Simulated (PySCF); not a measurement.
Isomers C₄H₃F₃O₂:

A. `O=C1C[C@H](C(F)(F)F)O1`
B. 2-(trifluoromethyl)acrylic acid (C=C(C(=O)O)C(F)(F)F)
C. `O=C1CO[C@@H]1C(F)(F)F`
D. SMILES O=COCC(F)=C(F)F

Spectrum 1. ¹H NMR (300 MHz, computed): δ 4.51 (m, 1H), 3.63 (m, 1H), 3.61 (m, 1H). ¹³C{¹H} NMR (computed): δ 168.4 (C), 132.5 (C), 68.0 (CH), 45.3 (CH2).

Spectrum 2. ¹H NMR (300 MHz, computed): δ 8.08 (s, 1H), 5.02 (m, 2H). ¹³C{¹H} NMR (computed): δ 168.2 (C), 165.3 (CH), 134.1 (C), 62.5 (CH2).

Spectrum 3. ¹H NMR (300 MHz, computed): δ 7.16 (m, 1H), 7.00 (m, 1H), 6.27 (br s, 1H). ¹³C{¹H} NMR (computed): δ 164.9 (C), 141.6 (CH2), 139.1 (C), 130.5 (C).

Spectrum 4. ¹H NMR (300 MHz, computed): δ 5.80 (m, 1H), 5.65 (m, 1H), 5.51 (m, 1H). ¹³C{¹H} NMR (computed): δ 200.9 (C), 130.9 (C, q, J = 351.3 Hz), 102.9 (CH, q, J = 31.6 Hz), 96.2 (CH2).

PySCF calculation with shieldings: GIAO PBE0/pcSseg-1, B3LYP/pcJ-1 coupling constants (spin–dipole term left out of most H,H and C,H couplings) and GFN2-xTB geometry; fast rotation and ring inversion assumed for equivalent nuclei, no solvent, non-relativistic Hamiltonian, one computed conformer.

Shifts are taken against calculated references (same method and geometry level): TMS for ¹H, ¹³C. Multiplet labels drop J under 1 Hz and among equivalent protons, and merge close values. Unscaled 3J(H,H) run several per cent high. Splittings of carbon signals by F and P are missing where no couplings were computed. Where no couplings were computed, multiplicities follow the n + 1 count of equivalent neighbours, and m marks all less simple cases (inequivalent or close neighbours, rings, F or P nearby). One-bond C–F couplings are unscaled and too large by tens of Hz. Acid and N–H amide carbonyl carbons lie up to 10 ppm further downfield in solution (hydrogen bonding). Shifts are as computed. Against solution values, carbons near 30 ppm lie about +3 ppm off and those near 130 ppm about +5 ppm. Of 1211 compounds with measured shifts, 218 miss one by over three times the rms of a fit or turn the order of signals round; such compounds aren't used in these exercises. OH and NH positions are gas-phase values without hydrogen bonding to other molecules.

Q: Which spectrum belongs to which compound?

A: 1–A, 2–D, 3–B, 4–C.

- Spectrum 1 (A): 4 ¹³C signals; δC 168.4 is an ester carbonyl carbon; δC 132.5 is a CF3 carbon.
- Spectrum 2 (D): 4 ¹³C signals; δC 165.3 is an ester carbonyl carbon; δC 134.1 is a fully substituted alkene carbon.
- Spectrum 3 (B): 4 ¹³C signals; δC 164.9 is a carboxylic acid carbon; δC 141.6 is a β carbon of a C=C–C=O unit.
- Spectrum 4 (C): 4 ¹³C signals; δC 200.9 is a ketone carbonyl carbon; δC 130.9 is a CF3 carbon.

Wall time of the runs with 12 atoms in the input: PBE0/pcSseg-1 NMR shielding (4 runs), 15 to 37 s each; B3LYP/pcJ-1 indirect spin-spin coupling, 65 s. They ran on one thread of Arm Neoverse V2 or Intel Xeon 6975P-C (where recorded). The times give a sense of scale, and aren't a controlled comparison. Some hosts were shared with other jobs, which can slow a run.
